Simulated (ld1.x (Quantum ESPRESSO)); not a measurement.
## Co (Z = 27) TM: all-electron and pseudo phase curves

ld1.x (Quantum ESPRESSO) 7.5 input, shortened:

```
&input
   title='Co', zed=27., rel=1, dft='PZ', iswitch=3,
   config='[Ar] 3d7 4s2 4p0'
 /
 &inputp
   pseudotype=2, tm=.true., lloc=2,
   nlcc=.true., rcore=0.95
 /
3
3S  1  0   2.00   0.00  1.20  1.20  0.0
3P  2  1   6.00   0.00  0.95  0.95  0.0
3D  3  2   7.00   0.00  1.40  1.40  0.0
 &test
   configts(1)='3s2 3p6 3d7 4s2 4p0'
 /
```

Occupied shells without a wave of their own: 4s. They enter only through the test configuration that unscreens the potential, and ld1.x also counts them in the model core charge.

The phase is arctan(r·u′/u) with u = r·R(r), unwrapped; energies in Ry, scanned from -9 to 5 Ry. A pole is an energy at which the radial function vanishes at the test radius. The pseudo phase is shifted by a multiple of π to meet the all-electron one at the reference energy, and phase errors are pseudo minus all-electron; the curves can meet again beyond the range given. Levels narrower than the energy grid can be missing from the lists of poles.

```
channel  radius (bohr)  reference energy (Ry)  poles, all-electron  poles, pseudo  unbroken range about the reference energy with phases within 0.05 rad  phase error 1 Ry above the reference energy (rad)
      s           1.55                  -7.49                -7.06    -7.06, 3.47                                                             below -0.5                                             +0.002
      p           1.55                  -4.82                -4.21          -4.21                                                              below 1.2                                             +0.004
      d           1.55                  -0.62                 0.43           0.48                                                              below 2.8                                             +0.011
```

The potential misses its own reference levels by up to 0.4 eV. ld1.x takes every shell without a wave as core, so the model core holds the 4s electrons as well and exchange and correlation see them twice. This cancels in the reference configuration, but the file is broken for other ones, and its errors say nothing about a proper core correction.

Phases in the s channel:

```tsv
E (Ry)	all-electron	pseudo
-9.00	1.202	1.206
-8.76	1.160	1.164
-8.52	1.092	1.097
-8.28	0.963	0.969
-8.04	0.634	0.643
-7.80	-0.365	-0.358
-7.56	-1.192	-1.192
-7.32	-1.454	-1.453
-7.08	-1.565	-1.564
-6.84	-1.627	-1.626
-6.60	-1.667	-1.665
-6.36	-1.696	-1.694
-6.12	-1.718	-1.716
-5.88	-1.736	-1.733
-5.64	-1.751	-1.749
-5.40	-1.765	-1.762
-5.16	-1.777	-1.775
-4.92	-1.789	-1.786
-4.68	-1.800	-1.798
-4.44	-1.811	-1.808
-4.20	-1.822	-1.819
-3.96	-1.833	-1.830
-3.72	-1.844	-1.841
-3.48	-1.855	-1.853
-3.24	-1.867	-1.865
-3.00	-1.879	-1.878
-2.76	-1.892	-1.892
-2.52	-1.906	-1.907
-2.28	-1.921	-1.923
-2.04	-1.937	-1.940
-1.80	-1.954	-1.960
-1.56	-1.972	-1.982
-1.32	-1.993	-2.007
-1.08	-2.016	-2.037
-0.84	-2.041	-2.071
-0.60	-2.069	-2.112
-0.36	-2.101	-2.161
-0.12	-2.138	-2.223
0.12	-2.179	-2.303
0.36	-2.228	-2.407
0.60	-2.284	-2.549
0.84	-2.351	-2.744
1.08	-2.430	-3.008
1.32	-2.523	-3.332
1.56	-2.634	-3.665
1.80	-2.764	-3.948
2.04	-2.914	-4.162
2.28	-3.080	-4.319
2.52	-3.256	-4.437
2.76	-3.430	-4.527
3.00	-3.594	-4.600
3.24	-3.740	-4.661
3.48	-3.867	-4.713
3.72	-3.974	-4.761
3.96	-4.065	-4.805
4.20	-4.141	-4.848
4.44	-4.206	-4.890
4.68	-4.261	-4.933
4.92	-4.308	-4.979
```

The calculation behind this needed 2.3 s of wall time on one thread (processor not recorded).
